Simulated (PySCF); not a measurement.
## Distorted geometries of [Ra(NH3)2]2+

[Ra(NH3)2]2+ (singlet). PySCF 2.14.0, RKS PBE0, Ra CRENBL with ECP78, N def2-SVP, H def2-SVP; non-relativistic Hamiltonian with scalar-relativistic core potentials where named; density fitting; no spin-orbit coupling. Relaxed geometry:

```xyz
9

Ra    0.0000   -1.4950   -0.0002
N    -0.0026    0.2226    2.2965
H     0.8020    0.8555    2.3784
H    -0.8073    0.8555    2.3766
H    -0.0036   -0.2711    3.1979
N     0.0026    0.2221   -2.2963
H     0.8076    0.1044   -2.9237
H    -0.8011    0.1044   -2.9255
H     0.0024    1.2311   -2.1038
```

Q: Order these distorted geometries by energy above the relaxed one, lowest first.
A.
```xyz
9

Ra   -0.1169   -1.4843    0.1247
N     0.0864    0.2722    2.3691
H     0.7329    0.7571    2.4183
H    -0.8345    0.8718    2.2823
H     0.0079   -0.2450    3.1819
N    -0.0415    0.1300   -2.2824
H     0.8833    0.2128   -2.9212
H    -0.8193    0.0834   -2.9641
H     0.1018    1.2315   -2.2085
```
B.
```xyz
9

Ra    0.0317   -1.4899   -0.0130
N     0.0359    0.1968    2.3280
H     0.7650    0.8750    2.3689
H    -0.7774    0.8994    2.3420
H    -0.0562   -0.2805    3.1575
N    -0.0374    0.2400   -2.3161
H     0.8417    0.1000   -2.9168
H    -0.8280    0.0917   -2.8919
H     0.0248    1.1972   -2.0587
```
C.
```xyz
9

Ra    0.0153   -1.4425   -0.0326
N     0.0328    0.2015    2.2938
H     0.8635    0.8497    2.3697
H    -0.7937    0.8969    2.4251
H     0.0095   -0.3034    3.1666
N    -0.0628    0.3261   -2.2828
H     0.7672    0.1188   -2.9101
H    -0.8176   -0.0044   -2.8713
H    -0.0142    1.1871   -2.1583
```

A: B (0.38 eV), C (0.96 eV), A (2.47 eV).

Q: Which forces (eV/Å) act in the one that lies 0.96 eV up?

A: 
```
Ra   -0.01   0.00   0.11
N    -0.88   2.52  -0.48
H    -0.85  -0.78   0.08
H     1.56  -1.35  -0.35
H     0.18  -0.38   0.77
N     1.76 -12.04  -1.98
H    -0.87   0.30   0.83
H    -0.69   0.75  -0.25
H    -0.21  10.98   1.26
```
Forces carry noise of the integration grid, about 0.01 to 0.03 eV/Å.

No frequency check is given that shows the relaxed geometry to be a minimum, and it was reached by following one of several unstable modes of a saddle point.

Timing: 5 timed runs behind this (inputs of 9 atoms) needed 3 s to 2 min of wall time each (median 3.1 s), on 2 threads of Arm Neoverse V1. The hosts were shared with other jobs.
